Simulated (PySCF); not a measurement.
H4MgOSi, singlet, geometry from GFN2-xTB (such geometries of metal compounds can be far from the true shape).

PySCF was given this input:
```python
from pyscf import gto, scf, dft, tdscf

mol = gto.M(
    atom='''
Mg   -1.490019   -0.765219    0.824909
H    -2.718920   -1.390564    1.524533
O    -0.089903   -0.046790    0.047704
Si    1.187675    0.609869   -0.657783
H     1.206155    0.197500   -2.076448
H     2.403890    0.132240    0.031809
H     1.080874    2.079610   -0.551475
''',
    basis='6-31g',
    charge=0,
    spin=0,
    verbose=4,
)

mf = dft.RKS(mol)
mf.xc = 'm062x'
mf.kernel()
td = mf.TDDFT()
td.nstates = 5
td.kernel()
td.analyze()
```

Q: What does this run give for the HOMO energy, HOMO-LUMO gap, number of basis functions, lowest excitation energy found, dipole moment, total energy?

A: 
```
Quantity                               Value
------------------------------  ------------
HOMO energy                         -9.03 eV
HOMO-LUMO gap                        9.10 eV
number of basis functions                 43
lowest excitation energy found       6.10 eV
dipole moment                         0.66 D
total energy                    -567.0576 Eh
```
